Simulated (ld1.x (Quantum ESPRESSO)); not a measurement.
Pseudopotential generation for protactinium: RRKJ, PBE, fully relativistic.

- Element: Pa (Z = 91)
- Generator: ld1.x (Quantum ESPRESSO) 7.5
- Type: norm-conserving RRKJ (Kleinman–Bylander form)
- Functional: PBE
- Relativity: fully relativistic
- Frozen core: [Xe] 4f14 5d10 6s2
- Valence charge: 11
- Reference configuration: 5f2 6p6 6d1 7s2 7p0
- Partial waves: 6p (bound): rc 2.75 bohr; 6d (bound): rc 3.15 bohr; 5f (bound): rc 1.75 bohr; 7s (bound): rc 2.65 bohr
- Local potential: the s channel
- Core correction: none
- rho0: 0.02

Open shells are filled in proportion to 2j + 1 (rel_dist='average').

All-electron outer shells of the reference configuration (PBE, scalar-relativistic, ld1.x):

| shell | level (eV) | outermost node (bohr) | outermost maximum (bohr) |
| --- | --- | --- | --- |
| 5d | -93.11 | 0.43 | 0.82 |
| 6s | -45.67 | 0.80 | 1.39 |
| 6p | -22.40 | 0.91 | 1.65 |
| 7s | -4.16 | 1.79 | 3.54 |
| 6d | -2.37 | 1.10 | 2.46 |
| 5f | -2.35 | 0.45 | 1.11 |
| 7p | -1.16 | 2.27 | 5.02 |

What the tests gave:

```
Largest excitation error : -226 meV (all-electron minus pseudo) for 5f2 6p6 6d0 7s2 7p1, out of 7 test configurations
```

A Bessel basis up to 400 Ry misses an occupied level by 0.02 Ry, so cutoffs and ghosts were not judged.

Generation and tests took about 3.2 s on one core of a shared server CPU.
